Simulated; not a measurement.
Values are calculated unless marked as measured or tabulated.
Charge is removed step by step from the 6s down level of the einsteinium ion Es+, starting from [Xe] 4f14 5d10 5f11 6s(up 1, down 1) 6p6 7s1. Code: a radial shooting solver on a logarithmic mesh with Libxc functionals. Model: scalar-relativistic Kohn-Sham, BLYP, spin-polarised, spherical densities, point nucleus; open shells are filled with parallel spins first (spin-orbit coupling, left out, can overturn this in heavy ions).

[
 {"removed (e)": "0", "E - E(0) (eV)": "0.000", "eigenvalue (eV)": "-63.879", "E minus straight line (eV)": "0.000"},
 {"removed (e)": "0.25", "E - E(0) (eV)": "16.326", "eigenvalue (eV)": "-66.923", "E minus straight line (eV)": "-1.180"},
 {"removed (e)": "0.5", "E - E(0) (eV)": "33.425", "eigenvalue (eV)": "-70.060", "E minus straight line (eV)": "-1.587"},
 {"removed (e)": "0.75", "E - E(0) (eV)": "51.318", "eigenvalue (eV)": "-73.277", "E minus straight line (eV)": "-1.200"},
 {"removed (e)": "1", "E - E(0) (eV)": "70.025", "eigenvalue (eV)": "-76.564", "E minus straight line (eV)": "0.000"}
]

Removing the whole electron costs 70.025 eV by Delta-SCF, against 63.879 eV from minus the eigenvalue at the starting occupation. Slater's transition state (half an electron removed) gives 70.060 eV. Integrating minus the eigenvalue over the occupation (Janak's theorem) gives 70.113 eV. In this scalar-relativistic scheme the density is built from large components alone, so the theorem holds only approximately. The mean slope of the eigenvalue, de/dn, is 12.7 eV per electron.

Run times: 5 timed runs behind this took 0.61 to 0.65 s of wall time each (median 0.64 s), on one thread (processor not recorded).
